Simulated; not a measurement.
Reactions of AlH8NSi2, SMILES `[AlH2][NH][SiH2][SiH3]`.

Isolated molecules relaxed with PBE0-D4/def2-TZVP; ΔE leaves out vibrations. CCSD(T)/CBS is the MP2 limit (def2-TZVPP, def2-QZVPP) plus CCSD(T) − MP2 in def2-TZVPP, frozen cores. This one scheme is used for every species. Functionals use def2-TZVPP. B3LYP here is the variant with VWN-RPA as its local correlation; programs differ in this. def2 core potentials past Kr. For Ge, I outer-core shells are correlated without core-valence functions, which leaves a few kJ/mol of doubt a bond. Scalar relativity is left out up to krypton. One conformer a species, not always the lowest. Close contacts that the SMILES don't draw, and that count in the energies: Al···F 2.01 Å in `FC[SiH2][NH][AlH2]`; H···Al 1.95 Å in `CB[NH][AlH2]`.

```
                                                                                     reaction  CCSD(T)/CBS(def2) (eV)
                    `[AlH2][NH][SiH2][SiH3]` + `CC#CCF` → `FC[SiH2][NH][AlH2]` + `CC#C[SiH3]`                   -0.79
             `[AlH2][NH][SiH2][SiH3]` + `C/C=C(\C)I` → `C[SiH]([SiH3])[NH][AlH2]` + `C=C(C)I`                   -0.41
                          `[AlH2][NH][SiH2][SiH3]` + CH₃OH → `CO[SiH2][SiH3]` + `[NH2][AlH2]`                       ?
        `[AlH2][NH][SiH2][SiH3]` + `C[CH2][GeH3]` → `C[CH2][AlH2]` + `[SiH3][SiH2][NH][GeH3]`                    1.04
                 `[AlH2][NH][SiH2][SiH3]` + `O[SiH2]O` → `O[SiH2][O][AlH2]` + `N[SiH2][SiH3]`                   -0.54
      `[AlH2][NH][SiH2][SiH3]` + `C=[C]([AlH2])S` → `C=C(S)[SiH2][SiH3]` + `[AlH2][NH][AlH2]`                       ?
                  `[AlH2][NH][SiH2][SiH3]` + `BN(C)BC` → `BN(C)[SiH2][SiH3]` + `CB[NH][AlH2]`                   -0.09
        `[AlH2][NH][SiH2][SiH3]` + `[BH2][GeH2][F]` → `[F][GeH2][SiH2][SiH3]` + `B[NH][AlH2]`                   -1.14
`[AlH2][NH][SiH2][SiH3]` + `[CH2]1[NH][AlH]1` → `[SiH3][SiH2][N]1[CH2][AlH]1` + `[NH2][AlH2]`                   -0.21
                            `[AlH2][NH][SiH2][SiH3]` + `CI` → `[SiH3]CI` + `[AlH2][NH][SiH3]`                       ?
```

Problem. Fill in the missing values. (An estimate is asked.)

Solution. The program gave: `[AlH2][NH][SiH2][SiH3]` + CH₃OH → `CO[SiH2][SiH3]` + `[NH2][AlH2]`: -0.35 eV; `[AlH2][NH][SiH2][SiH3]` + `C=[C]([AlH2])S` → `C=C(S)[SiH2][SiH3]` + `[AlH2][NH][AlH2]`: -0.38 eV; `[AlH2][NH][SiH2][SiH3]` + `CI` → `[SiH3]CI` + `[AlH2][NH][SiH3]`: -0.02 eV.

Largest T1 diagnostic: 0.015, for `[CH2]1[NH][AlH]1`.

Wall-clock times of runs on species here (5 to 15 atoms): PBE0-D4/def2-TZVPP single point (30 runs), 0.6 to 7.5 s each on 2 to 4 threads, plus one NVIDIA H100 GPU for one of the runs; PBE0-D4/def2-TZVP relaxation (30 runs), 3.8 to 75 s each on 2 to 4 threads, plus one NVIDIA H100 GPU for one of the runs; CCSD(T)/def2-QZVPP single point (5 runs), 20 to 87 s each on 2 to 4 threads, plus one NVIDIA H100 GPU for 2 of the runs; PBE0-D4/def2-TZVP vibrational analysis (21 runs), 15 s to 4.5 min each on 2 to 4 threads. They ran on various AMD EPYC, Arm Neoverse and Intel Xeon processors (where recorded). Some hosts and some GPUs were shared, so the times are rough. The program was a development build.
